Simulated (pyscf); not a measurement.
# Hydrogen shift: H₃C–SiH•–Cl → •H₂C–SiH₂–Cl

Gas phase, doublet surface, charge 0. Bonds broken: C1–H3. Bonds formed: Si2–H3. Single points on ωB97X-D3(BJ)/def2-SVP structures (PySCF, gas phase). MP2 and CC: frozen core, UHF for open shells. ΔMP2 is the change of the MP2 total energy from the triple- to the quadruple-zeta basis.

Transition state (Å):

```xyz
7

C      0.5500    -1.1063     0.2977
Si     0.5012     0.6418     0.7850
H     -0.7733    -0.2718     0.5165
H      0.6510    -1.4282    -0.7458
H      0.3844    -1.8948     1.0395
H      0.9043     1.5942    -0.2795
Cl     1.3268     1.1573     2.6100
```

One imaginary mode, 1850i cm⁻¹; descent along it reached the two sides named.

```tsv
bond	change	reactant side (Å)	saddle	product side
C1–H3	breaks	1.102	1.580	2.7
Si2–H3	forms	2.485	1.591	1.486
```

Electronic energies relative to the reactant's lowest minimum found (kcal/mol):

| level | barrier | reaction energy | reverse barrier |
|---|---|---|---|
| ωB97X-D3(BJ)/def2-TZVP | 51.8 | +11.5 | 40.3 |
| PBE/def2-TZVP | 46.0 | +15.3 | 30.7 |
| r²SCAN/def2-TZVP | 47.0 | +11.8 | 35.2 |
| B3LYP-D3(BJ)/def2-TZVP | 49.3 | +11.8 | 37.5 |
| PBE0-D3(BJ)/def2-TZVP | 49.4 | +13.6 | 35.8 |
| M06-2X/def2-TZVP | 53.3 | +13.6 | 39.7 |
| ωB97M-D3(BJ)/def2-TZVP | 50.6 | +11.1 | 39.5 |
| HF/def2-TZVP | 58.2 | +3.9 | 54.2 |
| MP2/def2-QZVPP | 54.9 | +13.6 | 41.4 |
| CCSD/def2-TZVPP | 52.3 | +10.2 | 42.1 |
| CCSD(T)/def2-TZVPP | 51.1 | +11.3 | 39.8 |
| CCSD(T)/def2-TZVPP + ΔMP2(QZVPP) | 50.7 | +11.2 | 39.4 |

With CCSD(T)/def2-TZVPP + ΔMP2(QZVPP) energies and thermal terms (ideal gas, 1 atm, RRHO with modes under 100 cm⁻¹ raised to 100, one conformer, R ln 2 for the mirror image of the saddle only), in kcal/mol:

```tsv
T (K)	ΔH‡	ΔG‡	ΔH	ΔG
298	46.6	46.5	+8.8	+8.4
600	46.6	46.3	+9.2	+7.9
900	46.6	46.1	+9.6	+7.2
1200	46.4	46.0	+9.8	+6.3
```

The reactant is a pyramidal, chiral radical whose mirror-image well is left out here. Counting it too would cancel the saddle's R ln 2 and raise ΔG‡ by RT ln 2. It would raise ΔG by as much, as the product's minimum is achiral, so much of the fall of ΔG with temperature also stems from the omission. For the barrier, the slight fall of ΔG‡ with temperature comes from this one-sided count. One saddle was located; it need not be the lowest between these sides. The CCSD(T) − MP2 part came from the unnamed code, without density fitting, on the same reference.
